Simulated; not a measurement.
A CCSD(T) single point on C$_{2}$H$_{6}$SZn (`C[S][Zn][CH3]`).

```yaml
crystal:
  periodic: [false, false, false]
  atoms:
    - {symbol: C, position_ang: [-0.661192, 1.983661, -1.134597]}
    - {symbol: S, position_ang: [0.817765, 1.780228, -0.085678]}
    - {symbol: Zn, position_ang: [0.661770, -0.297450, 0.534292]}
    - {symbol: C, position_ang: [0.549087, -2.144541, 1.102572]}
    - {symbol: H, position_ang: [-0.636741, 1.325152, -2.002019]}
    - {symbol: H, position_ang: [-1.581136, 1.820538, -0.574467]}
    - {symbol: H, position_ang: [-0.652990, 3.015076, -1.487065]}
    - {symbol: H, position_ang: [1.405899, -2.402726, 1.729022]}
    - {symbol: H, position_ang: [-0.361317, -2.316511, 1.680639]}
    - {symbol: H, position_ang: [0.542053, -2.814527, 0.240200]}
basis:
  gaussian: {orbitals: def2-SVP}
correlation: {method: ccsd_t}
```

```sh
$ dft run in.yaml --threads 4 --pin off --events-out ev --progress --plain
```

The program prints (abridged):

```
Functional definition: HF
1063 factors; integrals over basis functions are off by at most 1.3e-3 eV
mean field evaluation 1: about -61336.3433 eV, gradient 2.8e1 eV
mean field evaluation 2: about -61336.4287 eV, gradient 2.8e1 eV
mean field evaluation 4: about -61338.5841 eV, gradient 3.8e0 eV
mean field evaluation 8: about -61338.6198 eV, gradient 2.8e-4 eV
mean field -61338.61981065 eV, -2254.1527012315 hartree, gradient 1.7e-6 eV, S^2 0.000000; 0 other end points of the search recorded, 0 dependent functions left out
12 core orbitals not correlated: weight in the atoms' cores, before any rotation towards them, 1.000 or more for the frozen orbitals, at most 0.000 for the correlated occupied ones
reference -61338.61981065 eV, -2254.1527012315 hartree; 20, 20 occupied and 75, 75 virtual orbitals, 1063 factors
second order -21.69882216 eV of doubles, -0.00000000 eV of singles
cycle   1  -21.41151620 eV  change    2.9e-1 eV  update   1.2e-1
cycle   2  -22.05997604 eV  change   -6.5e-1 eV  update   4.4e-2
cycle   3  -22.19908334 eV  change   -1.4e-1 eV  update   2.0e-2
cycle   4  -22.19470315 eV  change    4.4e-3 eV  update   5.6e-3
cycle   5  -22.19281420 eV  change    1.9e-3 eV  update   2.8e-3
cycle   6  -22.19241605 eV  change    4.0e-4 eV  update   7.8e-4
cycle   7  -22.19201313 eV  change    4.0e-4 eV  update   2.9e-4
cycle   8  -22.19190029 eV  change    1.1e-4 eV  update   8.6e-5
cycle   9  -22.19189879 eV  change    1.5e-6 eV  update   2.7e-5
perturbative correction -0.66386639 eV, -0.0243966397 hartree
Total energy: -61361.47557583 eV, -2254.9926351096 hartree
```

Run time 8.5 s (4 threads of a server CPU on a shared host); peak host memory 0.54 GiB.

MP2 recovers 94.9 % of the CCSD(T) correlation energy and the triples give 2.9 %; T1 = 0.0112.

Hardware for the timed runs behind this: 4 threads of Arm Neoverse V2 (where recorded). Some machines were shared with other jobs. The program was a development build.
